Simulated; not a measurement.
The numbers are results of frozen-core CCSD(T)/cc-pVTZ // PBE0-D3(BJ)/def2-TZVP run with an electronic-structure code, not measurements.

Input:
```yaml
crystal:
  periodic: [false, false, false]
  atoms:
    - { symbol: Si, position_ang: [-1.663513, -0.469973, 0.146544] }
    - { symbol: Si, position_ang: [0.621425, -0.069206, 0.458817] }
    - { symbol: C, position_ang: [1.443686, 1.275904, -0.410128] }
    - { symbol: Si, position_ang: [2.265592, 0.163326, -1.455136] }
    - { symbol: H, position_ang: [-2.459944, 0.596836, 0.813285] }
    - { symbol: H, position_ang: [-1.957737, -0.454729, -1.310879] }
    - { symbol: H, position_ang: [-2.063565, -1.78494, 0.718644] }
    - { symbol: H, position_ang: [1.079123, -0.466964, 1.821957] }
    - { symbol: H, position_ang: [1.409786, 2.347701, -0.290862] }
    - { symbol: H, position_ang: [1.325146, -1.137956, -0.492245] }
basis:
  gaussian: { orbitals: cc-pVTZ }
correlation:
  method: ccsd_t
```

Output:

```
WARN dft: RAYON_NUM_THREADS=2 ignored (pool sized by the plan → 2); use --threads N
Functional definition: HF
1245 factors; integrals over basis functions are off by at most 1.3e-3 eV
mean field evaluation 1: about -24706.9287 eV, gradient 3.5e1 eV
mean field evaluation 2: about -24707.2363 eV, gradient 3.5e1 eV
mean field evaluation 4: about -24711.2145 eV, gradient 4.3e0 eV
mean field evaluation 8: about -24711.3316 eV, gradient 3.4e-1 eV
mean field evaluation 16: about -24711.3331 eV, gradient 1.9e-6 eV
mean field -24711.33308952 eV, -908.1247410969 hartree, gradient 1.9e-6 eV, S^2 0.000000; 0 other end points of the search recorded, 0 dependent functions left out
16 core orbitals not correlated
reference -24711.33308952 eV, -908.1247410969 hartree; 11, 11 occupied and 189, 189 virtual orbitals, 1245 factors
second order -14.19069907 eV of doubles, -0.00000000 eV of singles
cycle   1  -15.09169973 eV  change   -9.0e-1 eV  update   1.1e-1
cycle   2  -15.62620423 eV  change   -5.3e-1 eV  update   3.6e-2
cycle   3  -15.72091980 eV  change   -9.5e-2 eV  update   1.7e-2
cycle   4  -15.71228251 eV  change    8.6e-3 eV  update   5.2e-3
cycle   5  -15.71200615 eV  change    2.8e-4 eV  update   2.5e-3
cycle   6  -15.71155275 eV  change    4.5e-4 eV  update   9.4e-4
cycle   7  -15.71157798 eV  change   -2.5e-5 eV  update   3.7e-4
cycle   8  -15.71172062 eV  change   -1.4e-4 eV  update   1.4e-4
cycle   9  -15.71171086 eV  change    9.8e-6 eV  update   4.6e-5
cycle  10  -15.71168167 eV  change    2.9e-5 eV  update   2.0e-5
cycle  11  -15.71168641 eV  change   -4.7e-6 eV  update   9.1e-6
perturbative correction -0.76868054 eV, -0.0282484890 hartree
Total energy: -24727.81345648 eV, -908.7303834117 hartree
```

Cost: about 100 core-seconds (a rough figure).
